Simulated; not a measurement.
Results of a calculation; reference values are marked as such.
Coulomb parameter of the 6d shell of the hassium ion Hs3+ in the model configuration [Rn] 5f14 6d4 7s1, as a second difference U = [E(n + 0.25) + E(n - 0.25) - 2 E(n)] / (0.25)^2 with all orbitals relaxed. "Bare": the charge of the atom changes with n. "Screened": the 7s shell takes up the change at fixed total charge, which measures U(6d,6d) + U(7s,7s) - 2 U(6d,7s). Level of theory: scalar-relativistic Kohn-Sham, BLYP, spin-unpolarised, spherical densities, finite nucleus; Fermi nuclear charge, rms radius 5.97 fm (estimated from 0.836 A^(1/3) + 0.57 fm) (a radial shooting solver on a logarithmic mesh with Libxc functionals).

| case | configuration | E - E(n) (eV) |
|---|---|---|
| start | [Rn] 5f14 6d4 7s1 | 0.000 |
| bare +0.25 | [Rn] 5f14 6d4.25 7s1 | -8.120 |
| bare -0.25 | [Rn] 5f14 6d3.75 7s1 | 8.836 |
| screened +0.25 | [Rn] 5f14 6d4.25 7s0.75 | -0.108 |
| screened -0.25 | [Rn] 5f14 6d3.75 7s1.25 | 0.141 |

U(bare) = 11.452 eV, U(screened by 7s) = 0.530 eV, against the Slater integral F0(6d,6d) = 13.560 eV with frozen orbitals.

Time and hardware: 5 timed runs behind this took 0.25 s of wall time each, on one thread (processor not recorded).
